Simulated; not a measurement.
Bi4+, 79 electrons, occupied as [Xe] 4f14 5d10 6s1.

All-electron calculation, non-relativistic Kohn-Sham, r2SCAN, spin-polarised, spherical densities, point nucleus; open shells are filled with parallel spins first (spin-orbit coupling, left out, can overturn this in heavy ions); meta-GGA in the generalised Kohn-Sham scheme; relativity is left out, which matters for an element this heavy. Program: a radial shooting solver on a logarithmic mesh with Libxc functionals.

Energy parts (hartree):
| part | energy |
|---|---|
| total | -20096.7471 |
| kinetic | 20092.2601 |
| electron-nucleus | -47692.8515 |
| Hartree | 7873.2985 |
| exchange-correlation | -369.4542 |

Orbitals (lengths in bohr, moments of r in powers of bohr):
| orbital | occ. | eigenvalue (hartree) | <r^4> |
|---|---|---|---|
| 1s up | 1 | -2982.270 | 4.976e-07 |
| 1s down | 1 | -2982.269 | 4.976e-07 |
| 2s up | 1 | -506.2669 | 0.00007934 |
| 2s down | 1 | -506.2668 | 0.00007934 |
| 2p up | 3 | -487.6057 | 0.00004955 |
| 2p down | 3 | -487.6053 | 0.00004955 |
| 3s up | 1 | -122.8706 | 0.002644 |
| 3s down | 1 | -122.8701 | 0.002644 |
| 3p up | 3 | -113.9828 | 0.002326 |
| 3p down | 3 | -113.9822 | 0.002326 |
| 3d up | 5 | -97.42158 | 0.001530 |
| 3d down | 5 | -97.42113 | 0.001530 |
| 4s up | 1 | -29.00003 | 0.05586 |
| 4s down | 1 | -28.99845 | 0.05585 |
| 4p up | 3 | -25.04576 | 0.05941 |
| 4p down | 3 | -25.04409 | 0.05939 |
| 4d up | 5 | -17.75545 | 0.06754 |
| 4d down | 5 | -17.75369 | 0.06751 |
| 4f up | 7 | -7.89173 | 0.09334 |
| 4f down | 7 | -7.88984 | 0.09328 |
| 5s up | 1 | -6.17530 | 1.319 |
| 5s down | 1 | -6.17145 | 1.313 |
| 5p up | 3 | -4.82272 | 1.777 |
| 5p down | 3 | -4.81833 | 1.756 |
| 5d up | 5 | -2.59860 | 4.254 |
| 5d down | 5 | -2.58631 | 4.044 |
| 6s up | 1 | -1.68648 | 37.28 |
| 6s down | 0 | -1.60043 | 37.62 |

The highest occupied level is 6s up at -45.892 eV. The spin density at the nucleus is 42.21 e/bohr^3 (1s 0.18, 2s 0.09, 3s 0.06, 4s -0.01, 5s 0.19, 6s 41.70). The density falls to 0.001 e/bohr^3 at r = 3.33 bohr.

Timing: the run behind this took 0.3 s (wall time) on one thread (processor not recorded).
